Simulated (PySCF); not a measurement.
C₂H₆Se₂, charge +2, singlet, geometry from GFN2-xTB of the parent state (a state made from the parent by changing its charge); DF-R2SCAN/cc-pVDZ in PySCF.

The PySCF input:
```python
from pyscf import gto, scf, dft

mol = gto.Mole()
mol.atom = '''
    C     1.968559   -1.176134    0.159054
    Se    0.979498    0.507549    0.433550
    Se   -0.959918    0.039424   -0.694255
    C    -2.037413   -0.747376    0.757753
    H     2.964965   -1.030416    0.564544
    H     2.022396   -1.386605   -0.905073
    H     1.466846   -1.984399    0.683848
    H    -3.034512   -0.912441    0.361485
    H    -2.073845   -0.050680    1.590130
    H    -1.598429   -1.691481    1.068196
'''
mol.basis = 'cc-pvdz'
mol.charge = 2
mol.spin = 0
mol.verbose = 4
mol.build()

mf = dft.RKS(mol)
mf.xc = 'r2scan'
mf = mf.density_fit(auxbasis='def2-universal-jkfit')
mf.kernel()
mf.analyze()
```

What does PySCF print? Leave out banner, timings and long lists.


```
PySCF version 2.14.0

[INPUT] verbose = 4
[INPUT] num. atoms = 10
[INPUT] num. electrons = 84
[INPUT] charge = 2
[INPUT] spin (= nelec alpha-beta = 2S) = 0
[INPUT] symmetry False subgroup None
[INPUT] Mole.unit = angstrom
[INPUT] Symbol           X                Y                Z      unit          X                Y                Z       unit  Magmom
[...]
nuclear repulsion = 543.933735878586
number of shells = 40
number of NR pGTOs = 248
number of NR cGTOs = 112
basis = cc-pvdz
ecp = {}

******** <class 'pyscf.df.df_jk.DFRKS'> ********
method = DFRKS
initial guess = minao
damping factor = 0
level_shift factor = 0
DIIS = <class 'pyscf.scf.diis.CDIIS'>
diis_start_cycle = 1
diis_space = 8
diis_damp = 0
SCF conv_tol = 1e-09
SCF conv_tol_grad = None
SCF max_cycles = 50
direct_scf = False
XC library pyscf.dft.libxc version 7.1.2
    S. Lehtola, C. Steigemann, M. J. T. Oliveira, and M. A. L. Marques,  SoftwareX 7, 1–5 (2018)
XC functionals = r2scan
    J. W. Furness, A. D. Kaplan, J. Ning, J. P. Perdew, and J. Sun,  J. Phys. Chem. Lett. 11, 8208–8215 (2020)
    J. W. Furness, A. D. Kaplan, J. Ning, J. P. Perdew, and J. Sun,  J. Phys. Chem. Lett. 11, 9248–9248 (2020)
    J. W. Furness, A. D. Kaplan, J. Ning, J. P. Perdew, and J. Sun,  J. Phys. Chem. Lett. 11, 8208–8215 (2020)
    J. W. Furness, A. D. Kaplan, J. Ning, J. P. Perdew, and J. Sun,  J. Phys. Chem. Lett. 11, 9248–9248 (2020)
radial grids:
    Treutler-Ahlrichs [JCP 102, 346 (1995); DOI:10.1063/1.469408] (M4) radial grids

becke partition: Becke, JCP 88, 2547 (1988); DOI:10.1063/1.454033
pruning grids: <function nwchem_prune>
grids dens level: 3
symmetrized grids: False
atomic radii adjust function: <function treutler_atomic_radii_adjust>
small_rho_cutoff = 0
Set gradient conv threshold to 3.16228e-05
Initial guess from minao.
tot grids = 127936
init E= -4881.18938762567

WARN: HOMO -0.265416421216006 == LUMO -0.265154174815784

cycle= 1 E= -4881.84660159122  delta_E= -0.657  |g|= 0.528  |ddm|= 2.89
[...]
cycle= 2 E= -4881.19624002747  delta_E= 0.65  |g|= 1.39  |ddm|=  1.8
[...]
cycle= 3 E= -4881.81753833872  delta_E= -0.621  |g|= 0.464  |ddm|= 1.89
[...]
cycle= 4 E= -4881.73073479625  delta_E= 0.0868  |g|= 0.641  |ddm|= 1.93
[...]
cycle= 5 E= -4881.83543999712  delta_E= -0.105  |g|= 0.415  |ddm|= 0.328
[...]
cycle= 6 E= -4881.81555088411  delta_E= 0.0199  |g|= 0.455  |ddm|= 1.93
[...]
cycle= 7 E= -4881.82341349831  delta_E= -0.00786  |g|= 0.437  |ddm|= 0.0528

WARN: HOMO -0.660274646094099 == LUMO -0.659407894243572

cycle= 8 E= -4881.85016298062  delta_E= -0.0267  |g|= 0.392  |ddm|= 1.92
[...]
cycle= 9 E= -4881.87068632164  delta_E= -0.0205  |g|= 0.352  |ddm|= 0.899
[...]
cycle= 10 E= -4881.78856965161  delta_E= 0.0821  |g|= 0.518  |ddm|= 1.87
[...]
cycle= 11 E= -4881.78969671936  delta_E= -0.00113  |g|= 0.513  |ddm|= 0.04
[...]
cycle= 12 E= -4881.76813823137  delta_E= 0.0216  |g|= 0.556  |ddm|= 0.0653
[...]
cycle= 13 E= -4881.90760183245  delta_E= -0.139  |g|= 0.276  |ddm|= 0.882
[...]
cycle= 14 E= -4881.81996384341  delta_E= 0.0876  |g|= 0.456  |ddm|= 1.79
[...]
cycle= 15 E= -4881.81930584401  delta_E= 0.000658  |g|= 0.457  |ddm|= 0.00555
[...]
cycle= 16 E= -4881.90134792186  delta_E= -0.082  |g|= 0.281  |ddm|= 0.742
[...]
cycle= 17 E= -4881.80207394263  delta_E= 0.0993  |g|= 0.489  |ddm|= 0.913
[...]
cycle= 18 E= -4881.84517376309  delta_E= -0.0431  |g|= 0.408  |ddm|= 0.432
[...]
cycle= 19 E= -4881.9057145877  delta_E= -0.0605  |g|= 0.266  |ddm|= 1.51
[...]
cycle= 20 E= -4881.82822473301  delta_E= 0.0775  |g|= 0.428  |ddm|= 0.81
[...]
cycle= 21 E= -4881.83325601255  delta_E= -0.00503  |g|= 0.418  |ddm|= 0.0841
[...]
cycle= 22 E= -4881.84053898421  delta_E= -0.00728  |g|= 0.404  |ddm|= 0.358
[...]
cycle= 23 E= -4881.86366966985  delta_E= -0.0231  |g|= 0.358  |ddm|= 1.82
[...]
cycle= 24 E= -4881.8893157407  delta_E= -0.0256  |g|= 0.31  |ddm|= 1.54
[...]
cycle= 25 E= -4881.84119423339  delta_E= 0.0481  |g|= 0.397  |ddm|= 1.83
[...]
cycle= 26 E= -4881.83910394546  delta_E= 0.00209  |g|= 0.402  |ddm|= 0.151
[...]
cycle= 27 E= -4881.83878822744  delta_E= 0.000316  |g|= 0.402  |ddm|= 0.0127
[...]
cycle= 28 E= -4881.86784364574  delta_E= -0.0291  |g|= 0.36  |ddm|= 0.618
[...]
cycle= 29 E= -4881.84473784282  delta_E= 0.0231  |g|= 0.397  |ddm|= 1.75
[...]
cycle= 30 E= -4881.85163667202  delta_E= -0.0069  |g|= 0.384  |ddm|= 0.0647
[...]
cycle= 31 E= -4881.86469018478  delta_E= -0.0131  |g|= 0.363  |ddm|= 0.152
[...]
cycle= 32 E= -4881.8354603883  delta_E= 0.0292  |g|= 0.413  |ddm|=  1.9
[...]
cycle= 33 E= -4881.87098560383  delta_E= -0.0355  |g|= 0.359  |ddm|= 0.614
[...]
cycle= 34 E= -4881.83923292983  delta_E= 0.0318  |g|= 0.411  |ddm|= 0.404
[...]
cycle= 35 E= -4881.83909348697  delta_E= 0.000139  |g|= 0.412  |ddm|= 0.00279
[...]
cycle= 36 E= -4881.89354625435  delta_E= -0.0545  |g|= 0.298  |ddm|= 0.533
[...]
cycle= 37 E= -4881.83542889851  delta_E= 0.0581  |g|= 0.42  |ddm|= 1.84
[...]
cycle= 38 E= -4881.86328741103  delta_E= -0.0279  |g|= 0.371  |ddm|= 0.374
[...]
cycle= 39 E= -4881.85483571891  delta_E= 0.00845  |g|= 0.393  |ddm|= 0.0699
[...]
cycle= 40 E= -4881.90505590782  delta_E= -0.0502  |g|= 0.276  |ddm|= 0.409

WARN: HOMO -0.666198966266184 == LUMO -0.665202695999483

cycle= 41 E= -4881.91544351915  delta_E= -0.0104  |g|= 0.241  |ddm|= 0.228
[...]
cycle= 42 E= -4881.84383046863  delta_E= 0.0716  |g|= 0.405  |ddm|= 1.84
[...]
cycle= 43 E= -4881.84129053629  delta_E= 0.00254  |g|= 0.411  |ddm|= 0.0604
[...]
cycle= 44 E= -4881.84534169433  delta_E= -0.00405  |g|= 0.405  |ddm|= 0.0534
[...]
cycle= 45 E= -4881.85842459881  delta_E= -0.0131  |g|= 0.375  |ddm|= 0.0709
[...]
cycle= 46 E= -4881.86811376303  delta_E= -0.00969  |g|= 0.371  |ddm|= 0.282
[...]
cycle= 47 E= -4881.83871900461  delta_E= 0.0294  |g|= 0.427  |ddm|= 0.224
[...]
cycle= 48 E= -4881.84401674398  delta_E= -0.0053  |g|= 0.404  |ddm|= 0.196
[...]
cycle= 49 E= -4881.88927966075  delta_E= -0.0453  |g|= 0.309  |ddm|= 0.403
[...]
cycle= 50 E= -4881.72497146021  delta_E= 0.164  |g|= 0.64  |ddm|= 1.83
SCF not converged.
SCF energy = -4881.72497146021
**** SCF Summaries ****
Total Energy =                       -4881.724971460213965
Nuclear Repulsion Energy =             543.933735878586049
One-electron Energy =                -7838.610992902560611
Two-electron Energy =                 2412.952285563761052
Two-electron Coulomb Energy =         2599.677891499669840
DFT Exchange-Correlation Energy =     -186.725605935908959
HOMO-LUMO gap [eV] =                     1.277423231862071
**** MO energy ****
[...]
 ** Mulliken pop on meta-lowdin orthogonal AOs  **
 ** Mulliken pop  **
 ** Mulliken atomic charges  **
charge of    0C =     -0.41233
charge of    1Se =     -0.26886
charge of    2Se =      1.66594
charge of    3C =     -0.33720
charge of    4H =      0.23833
charge of    5H =      0.19739
charge of    6H =      0.20424
charge of    7H =      0.21875
charge of    8H =      0.23488
charge of    9H =      0.25886

WARN: System has nonzero charge 2; the dipole moment is origin-dependent.
Location of origin: [0. 0. 0.]

Dipole moment(X, Y, Z, Debye): -10.65247, -5.03531, -2.82509
```

Convergence was not reached.
